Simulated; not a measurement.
All-electron atom: Rf96+ in [He] 2s2 2p4. All-electron calculation, scalar-relativistic Kohn-Sham, PBE, spin-polarised, spherical densities, finite nucleus; open shells are filled with parallel spins first (spin-orbit coupling, left out, can overturn this in heavy ions); Fermi nuclear charge, rms radius 5.95 fm (estimated from 0.836 A^(1/3) + 0.57 fm). Program: a radial shooting solver on a logarithmic mesh with Libxc functionals.

Local quantities along the radius. ELF = 1/(1 + alpha^2) is the electron localisation function; alpha = (tau - tau_W)/tau_unif compares the Pauli kinetic energy density with that of the uniform gas (summed over spins); -r V(r) is the screened charge that the Kohn-Sham potential of spin up presents (atomic units). tau is taken from the large components.

r (bohr),ELF,alpha,-r V(r)
0.0006953,1.000,0.008483,103.8
0.0007654,1.000,0.008958,103.8
0.0008358,1.000,0.009443,103.8
0.00092,1.000,0.01003,103.7
0.001005,1.000,0.01064,103.7
0.001106,1.000,0.01139,103.7
0.001208,1.000,0.01216,103.6
0.001329,1.000,0.01313,103.6
0.001452,1.000,0.01413,103.5
0.001598,1.000,0.01540,103.5
0.001759,1.000,0.01688,103.4
0.001921,1.000,0.01845,103.4
0.002114,1.000,0.02047,103.3
0.002309,0.999,0.02265,103.2
0.002541,0.999,0.02549,103.1
0.002775,0.999,0.02861,103.1
0.003055,0.999,0.03274,103.0
0.003336,0.999,0.03737,102.9
0.003672,0.998,0.04361,102.8
0.004009,0.997,0.05075,102.7
0.004413,0.996,0.06057,102.5
0.004819,0.995,0.07206,102.4
0.005305,0.992,0.08825,102.3
0.005839,0.988,0.1096,102.1
0.006377,0.982,0.1355,102.0
0.007019,0.971,0.1733,101.8
0.007665,0.954,0.2198,101.7
0.008437,0.923,0.2886,101.5
0.009213,0.877,0.3737,101.3
0.01014,0.801,0.4982,101.1
0.01107,0.705,0.6474,100.9
0.01219,0.580,0.8512,100.7
0.01331,0.467,1.068,100.5
0.01465,0.368,1.310,100.2
0.01613,0.306,1.504,100.0
0.01761,0.284,1.590,99.78
0.01939,0.294,1.549,99.54
0.02117,0.337,1.403,99.32
0.0233,0.417,1.181,99.09
0.02545,0.514,0.9720,98.87
0.02801,0.624,0.7758,98.63
0.03059,0.711,0.6369,98.41
0.03367,0.782,0.5281,98.18
0.03677,0.825,0.4605,97.97
0.04047,0.854,0.4140,97.75
0.0442,0.867,0.3913,97.56
0.04865,0.871,0.3846,97.36
0.05355,0.864,0.3961,97.18
0.05848,0.848,0.4237,97.03
0.06437,0.815,0.4772,96.89
0.07029,0.764,0.5553,96.76
0.07737,0.679,0.6880,96.65
0.08449,0.565,0.8776,96.58
0.093,0.406,1.209,96.53
0.1016,0.254,1.712,96.50
0.1118,0.123,2.666,96.47
0.1221,0.052,4.259,96.41
0.1344,0.017,7.645,96.34
0.1467,0.005,14.06,96.26
0.1615,0.001,29.83,96.19

On this mesh the ELF has minima near r = 0.018 bohr, which separate the shells, and maxima near 0.049 (0.87).

Self-consistent cycle (total energy in hartree, residual of the potential): 1: -21646.82999, 2e+02; 2: -21648.27633, 1e+02; 3: -21645.13521, 4e-01; 4: -21645.19710, 7e-02; 5: -21645.19343, 1e-03; 6: -21645.19349, 7e-06; 7: -21645.19349, 8e-07; 8: -21645.19349, 4e-07; 9: -21645.19349, 2e-07; 10: -21645.19349, 9e-08; 11: -21645.19349, 3e-08; 12: -21645.19349, 1e-08.

Timing: the calculation behind this took 0.11 s of wall time on one thread of Arm Neoverse N1. The host was shared with other jobs, which can slow a run.
